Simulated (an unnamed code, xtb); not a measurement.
**Relative energy of two isomers of C6H7ClFN**

We compare X, `CCn1cc(F)cc1Cl`, a singlet, with Y, `C/C(CCl)=C(\C#N)CF`, a singlet. Both are isolated molecules in the gas phase, relaxed with PBE0-D3(BJ)/def2-SVP; the shapes shown needn't be the lowest conformers.

X (Å):

```json
{"atom": "C", "x (Å)": "0.3839", "y (Å)": "-2.9144", "z (Å)": "0.0104"}
{"atom": "C", "x (Å)": "0.2211", "y (Å)": "-1.6105", "z (Å)": "0.7717"}
{"atom": "C", "x (Å)": "0.3489", "y (Å)": "0.3529", "z (Å)": "-0.7810"}
{"atom": "C", "x (Å)": "-0.5674", "y (Å)": "1.1170", "z (Å)": "-1.4651"}
{"atom": "C", "x (Å)": "-1.8745", "y (Å)": "0.6810", "z (Å)": "-1.1486"}
{"atom": "C", "x (Å)": "-1.6940", "y (Å)": "-0.3603", "z (Å)": "-0.2601"}
{"atom": "Cl", "x (Å)": "-2.8745", "y (Å)": "-1.3359", "z (Å)": "0.5044"}
{"atom": "F", "x (Å)": "-0.2747", "y (Å)": "2.1156", "z (Å)": "-2.2870"}
{"atom": "N", "x (Å)": "-0.3637", "y (Å)": "-0.5552", "z (Å)": "-0.0297"}
{"atom": "H", "x (Å)": "0.8494", "y (Å)": "-3.6769", "z (Å)": "0.6526"}
{"atom": "H", "x (Å)": "-0.5940", "y (Å)": "-3.2945", "z (Å)": "-0.3195"}
{"atom": "H", "x (Å)": "1.0180", "y (Å)": "-2.7757", "z (Å)": "-0.8778"}
{"atom": "H", "x (Å)": "1.1908", "y (Å)": "-1.2412", "z (Å)": "1.1365"}
{"atom": "H", "x (Å)": "-0.4194", "y (Å)": "-1.7555", "z (Å)": "1.6542"}
{"atom": "H", "x (Å)": "1.4343", "y (Å)": "0.3894", "z (Å)": "-0.7621"}
{"atom": "H", "x (Å)": "-2.8181", "y (Å)": "1.0769", "z (Å)": "-1.5120"}
```

Y (Å):

```yaml
atoms:
  - { symbol: C, position_ang: [1.7906, -0.4794, -0.1994] }
  - { symbol: C, position_ang: [0.3183, -0.6808, -0.0884] }
  - { symbol: C, position_ang: [-0.1701, -2.0891, -0.2402] }
  - { symbol: C, position_ang: [-0.5622, 0.3161, 0.1680] }
  - { symbol: C, position_ang: [-0.1049, 1.6617, 0.3177] }
  - { symbol: C, position_ang: [-2.0475, 0.0834, 0.3199] }
  - { symbol: Cl, position_ang: [0.0850, -2.9840, 1.2982] }
  - { symbol: F, position_ang: [-2.6073, -0.3549, -0.8580] }
  - { symbol: N, position_ang: [0.2373, 2.7624, 0.4540] }
  - { symbol: H, position_ang: [2.1372, -0.7464, -1.2115] }
  - { symbol: H, position_ang: [2.3019, -1.1569, 0.5034] }
  - { symbol: H, position_ang: [2.0927, 0.5533, 0.0146] }
  - { symbol: H, position_ang: [0.4016, -2.6200, -1.0132] }
  - { symbol: H, position_ang: [-1.2342, -2.1459, -0.4892] }
  - { symbol: H, position_ang: [-2.5506, 1.0132, 0.6229] }
  - { symbol: H, position_ang: [-2.2283, -0.6837, 1.0912] }
```

Estimate E(Y) − E(X) at the level CCSD(T)/def2-SVP + ΔMP2/def2-TZVPP.

Calculated at CCSD(T)/def2-SVP + ΔMP2/def2-TZVPP: E(Y) − E(X) = +0.139 eV, so structure X lies lower.

The same difference at several levels:

| level | geometry | E(Y) − E(X) (eV) | departure from the last row (eV) | job, with rough time for the two |
| --- | --- | --- | --- | --- |
| GFN2-xTB | GFN2-xTB | +1.850 | +1.711 | optimisation |
| HF/STO-3G | GFN2-xTB | +0.692 | +0.553 | single point, 0.6 s |
| r2SCAN-D4/def2-SVP | GFN2-xTB | +0.765 | +0.626 | single point, 4.9 s |
| PBE0-D3(BJ)/def2-SVP | PBE0-D3(BJ)/def2-SVP | +0.861 | +0.722 | optimisation, 53 s |
| HF/def2-SVP | PBE0-D3(BJ)/def2-SVP | +0.076 | −0.063 | part of the CCSD(T) run |
| MP2/def2-SVP | PBE0-D3(BJ)/def2-SVP | +0.383 | +0.244 | part of the CCSD(T) run |
| CCSD(T)/def2-SVP | PBE0-D3(BJ)/def2-SVP | +0.209 | +0.070 | single point |
| CCSD(T)/def2-SVP + ΔMP2/def2-TZVPP | PBE0-D3(BJ)/def2-SVP | +0.139 |  | single point, 3.4 min |

As drawn, Y has 3 C–C, 1 C=C, 1 C≡N in place of 1 C–N, 2 C∷N, 3 C∷C (∷ is an aromatic bond). Structure X has a 5-membered ring (with an aromatic ring), Y no ring.

None of the levels shown reverses the order. The largest departure from CCSD(T)/def2-SVP + ΔMP2/def2-TZVPP is that of GFN2-xTB, 1.711 eV. The last row adds to CCSD(T) the change of the MP2 difference between the two basis sets, here −0.070 eV.

With thermal terms from frequencies at re-optimised GFN2-xTB minima (ideal gas, soft modes damped towards free rotors, one conformer each, 298.15 K, 1 atm): the zero-point term adds −0.082 eV; ΔH is +0.096 and ΔG −0.002 eV. In free energy the two are nearly level.

The correlated steps freeze 13 core orbitals. Run with the unnamed code, xtb 6.7.1; the last row on 4 threads of Arm Neoverse V1 on a shared host.
